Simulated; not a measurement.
The numbers below are computed, except where a source is named.
Dipole-allowed excitations along the series with 86 electrons in [Rn]. Level of theory: scalar-relativistic Kohn-Sham, LDA (Slater exchange, Perdew-Wang correlation), spin-polarised, spherical densities, finite nucleus; Fermi nuclear charge, rms radius of each element as measured or else 0.836 A^(1/3) + 0.57 fm (a radial shooting solver on a logarithmic mesh with Libxc functionals). Time-dependent linear response with the Hartree and adiabatic LDA kernel, continuum included through the Sternheimer equations, no spin-orbit coupling, so fine structure and intercombination lines are absent. Lines are the poles of the dipole polarisability below minus the highest occupied eigenvalue, found on a grid refined at the orbital gaps; the lowest seven at most are given, and weak or close lines can be missed. The first line takes the name of the lowest orbital gap if no other gap lies below it; otherwise a line is named after a gap within 0.6 % of it, if that gap stands alone.

Ra2+: -e(HOMO) (eV) 28.870; lowest orbital gap (eV) 6p-7s 16.216; first line (eV) 16.318 (6p-7s); f 0.465; strongest line (eV) 19.731 (unassigned); its f 4.45; static alpha (bohr^3) 13.76
Ac3+: -e(HOMO) (eV) 41.465; lowest orbital gap (eV) 6p-6d 20.384; first line (eV) 21.103 (6p-7s); f 0.325; strongest line (eV) 24.010 (unassigned); its f 5.80; static alpha (bohr^3) 10.02
Th4+: -e(HOMO) (eV) 55.281; lowest orbital gap (eV) 6p-6d 23.575; first line (eV) 28.055 (unassigned); f 6.67; strongest line (eV) the first; its f 6.67; static alpha (bohr^3) 7.683

Cost: 3 timed runs behind this needed 25 to 31 s of wall time each, on one thread (processor not recorded).
